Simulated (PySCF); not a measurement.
Isomers of C5H11FN2Si2, one GFN2-xTB conformer each. Single-point energies are computed at PBE0/pcSseg-1 (PySCF, gas phase, no added dispersion term), electronic only.

| SMILES | GFN2-xTB relative energy (kcal/mol) |
| --- | --- |
| N#CC[Si@@H](N[SiH3])C1(F)CC1 | 46.4 |
| Cc1c(F)cnn1[SiH2]C[SiH3] | 24.8 |
| N#CCC1([Si@H](F)N[SiH3])CC1 | 0.0 |
| C[SiH](C)n1nc(F)cc1[SiH3] | 28.4 |

Conformers: `[N:1]#[C:2][CH2:3][Si@@H:4]([NH:5][SiH3:6])[C:7]1([F:8])[CH2:9][CH2:10]1` with C2–C3–Si4–N5 52°, C3–Si4–N5–Si6 147°, C3–Si4–C7–F8 -52°; `[CH3:1][c:2]1[c:3]([F:4])[cH:5][n:6][n:7]1[SiH2:8][CH2:9][SiH3:10]` with N6–N7–Si8–C9 39°, N7–Si8–C9–Si10 59°; `[N:1]#[C:2][CH2:3][C:4]1([Si@H:5]([F:6])[NH:7][SiH3:8])[CH2:9][CH2:10]1` with C2–C3–C4–Si5 -61°, C3–C4–Si5–F6 -168°, C4–Si5–N7–Si8 159°; `[CH3:1][SiH:2]([CH3:3])[n:4]1[n:5][c:6]([F:7])[cH:8][c:9]1[SiH3:10]` with C1–Si2–N4–N5 81°.

**Question.** What does PBE0/pcSseg-1 give for the same structures?

**Answer.** 
```json
{"SMILES": "N#CCC1([Si@H](F)N[SiH3])CC1", "PBE0/pcSseg-1 E (Eh)": "-984.78553", "PBE0/pcSseg-1 (kcal/mol)": "0.0", "GFN2-xTB (kcal/mol)": "0.0", "point group": "C1"}
{"SMILES": "C[SiH](C)n1nc(F)cc1[SiH3]", "PBE0/pcSseg-1 E (Eh)": "-984.73731", "PBE0/pcSseg-1 (kcal/mol)": "30.3", "GFN2-xTB (kcal/mol)": "28.4", "point group": "C1"}
{"SMILES": "N#CC[Si@@H](N[SiH3])C1(F)CC1", "PBE0/pcSseg-1 E (Eh)": "-984.71900", "PBE0/pcSseg-1 (kcal/mol)": "41.7", "GFN2-xTB (kcal/mol)": "46.4", "point group": "C1"}
{"SMILES": "Cc1c(F)cnn1[SiH2]C[SiH3]", "PBE0/pcSseg-1 E (Eh)": "-984.71740", "PBE0/pcSseg-1 (kcal/mol)": "42.8", "GFN2-xTB (kcal/mol)": "24.8", "point group": "C1"}
```

Both levels put the same isomer lowest; measured from each level's own lowest isomer, the values differ by up to 18.0 kcal/mol (Cc1c(F)cnn1[SiH2]C[SiH3]: 24.8 against 42.8). As drawn, the lowest has a three-membered ring, a C≡N group and an N–H bond, which the highest lacks; the highest has an aromatic ring and an N–N linkage, which the lowest lacks. Neighbours under 2.5 kcal/mol apart (N#CC[Si@@H](N[SiH3])C1(F)CC1 and Cc1c(F)cnn1[SiH2]C[SiH3]) can change places with a better method, another conformer or zero-point energy.

**Question.** Which frontier levels, dipoles and rotational constants go with these structures?

**Answer.** 
```json
{"SMILES": "N#CCC1([Si@H](F)N[SiH3])CC1", "HOMO (eV, PBE0/pcSseg-1)": "-7.64", "LUMO (eV)": "0.15", "dipole (D)": "2.80", "A, B, C (MHz)": "1254, 752.2, 531.5"}
{"SMILES": "C[SiH](C)n1nc(F)cc1[SiH3]", "HOMO (eV, PBE0/pcSseg-1)": "-7.31", "LUMO (eV)": "-0.40", "dipole (D)": "2.92", "A, B, C (MHz)": "1026, 827.2, 530.6"}
{"SMILES": "N#CC[Si@@H](N[SiH3])C1(F)CC1", "HOMO (eV, PBE0/pcSseg-1)": "-7.67", "LUMO (eV)": "0.13", "dipole (D)": "3.75", "A, B, C (MHz)": "1130, 731.3, 510.1"}
{"SMILES": "Cc1c(F)cnn1[SiH2]C[SiH3]", "HOMO (eV, PBE0/pcSseg-1)": "-6.81", "LUMO (eV)": "-0.05", "dipole (D)": "2.40", "A, B, C (MHz)": "1632, 573.7, 520.2"}
```

Time and hardware: 4 timed runs behind this (PBE0/pcSseg-1 NMR shielding; inputs of 21 atoms) took 52 s to 2 min of wall time each, on one thread of Arm Neoverse N1 or Arm Neoverse V1. The hosts were shared, so the times are rough.
